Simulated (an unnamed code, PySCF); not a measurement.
C$_{2}$H$_{6}$F$_{2}$Si$_{2}$ (SMILES F[SiH](F)/C=C/[SiH3]), singlet, geometry from GFN2-xTB. Base run: CASSCF(4,3)/STO-3G in PySCF.

Input for PySCF:
```python
from pyscf import gto, scf, mcscf
import numpy

mol = gto.Mole()
mol.atom = '''
    Si    3.02505317   -0.14798291    0.26557912
    C     1.18375790    0.23698483    0.37947474
    C     0.19938734   -0.57854320   -0.00220884
    Si   -1.62433977   -0.17581776    0.09629424
    F    -2.32641639   -0.46582442   -1.31431610
    F    -1.81951558    1.40542671    0.25268874
    H     3.58682956   -0.09897882    1.61840525
    H     3.66719681    0.86279478   -0.57706714
    H     3.20281458   -1.48274188   -0.30818371
    H     0.91093709    1.20671982    0.78109432
    H     0.46774506   -1.55032992   -0.40149691
    H    -2.43099455   -0.81132525    1.11207219
'''
mol.basis = 'sto-3g'
mol.verbose = 4
mol.build()

mf = scf.RHF(mol)
mf.kernel()
mc = mcscf.CASSCF(mf, 3, 4)
mc.fix_spin_(ss=0.0)
mc.kernel()
occ = numpy.linalg.eigvalsh(mc.fcisolver.make_rdm1(mc.ci, mc.ncas, mc.nelecas))[::-1]
ss = mc.fcisolver.spin_square(mc.ci, mc.ncas, mc.nelecas)[0]
print('natural occupations', occ.round(4), ' <S^2>', round(ss, 4))
```

Programs used: unnamed code, PySCF; a row that names a program was run with it.

Each row names what was changed in the base input (with any setting that the change needs).

```json
[
 {"change": "base", "ΔE vs base (mEh)": "0.000", "natural occupations": "2.00 1.88 0.12", "<S^2> of the state": "0.00"},
 {"change": "fix_spin_ = off", "ΔE vs base (mEh)": "0.000", "natural occupations": "2.00 1.88 0.12", "<S^2> of the state": "0.00"},
 {"change": "orbitals = fixed (CASCI)", "ΔE vs base (mEh)": "15.187", "natural occupations": "2.00 1.92 0.08", "<S^2> of the state": "0.00"},
 {"change": "correction = SC-NEVPT2", "ΔE vs base (mEh)": "-194.5", "natural occupations": "2.00 1.88 0.12", "<S^2> of the state": "0.00"},
 {"change": "orbitals = fixed (CASCI); correction = SC-NEVPT2", "ΔE vs base (mEh)": "-197.2", "natural occupations": "2.00 1.92 0.08", "<S^2> of the state": "0.00"},
 {"change": "active space = 10 electrons, 9 orbitals", "ΔE vs base (mEh)": "?", "natural occupations": "?", "<S^2> of the state": "0.00"},
 {"change": "code = unnamed; correction = SC-NEVPT2, all electrons", "ΔE vs base (mEh)": "-194.6", "natural occupations": "-", "<S^2> of the state": "-"},
 {"change": "state_average = 2 states", "ΔE vs base (mEh)": "?", "natural occupations": "-", "<S^2> of the state": "-"},
 {"change": "active space = 6 electrons, 7 orbitals", "ΔE vs base (mEh)": "?", "natural occupations": "?", "<S^2> of the state": "0.00"},
 {"change": "conv_tol = 1e-5", "ΔE vs base (mEh)": "0.000", "natural occupations": "2.00 1.88 0.12", "<S^2> of the state": "0.00"},
 {"change": "active space = 2 electrons, 4 orbitals", "ΔE vs base (mEh)": "0.562", "natural occupations": "1.88 0.12 0.00 0.00", "<S^2> of the state": "0.00"}
]
```

Task: Complete the blanks.

Result: 
- active space = 10 electrons, 9 orbitals, ΔE vs base (mEh): -50.058
- active space = 10 electrons, 9 orbitals, natural occupations: 2.00 1.98 1.98 1.97 1.88 0.12 0.03 0.02 0.02
- state_average = 2 states, ΔE vs base (mEh): 4.805
- active space = 6 electrons, 7 orbitals, ΔE vs base (mEh): -40.860
- active space = 6 electrons, 7 orbitals, natural occupations: 1.98 1.98 1.89 0.11 0.02 0.02 0.00

Active orbitals are taken around the Fermi level unless the row says otherwise; CASSCF can end in different local minima, and two programs can end on different orbitals. State-averaged rows give the lowest state.
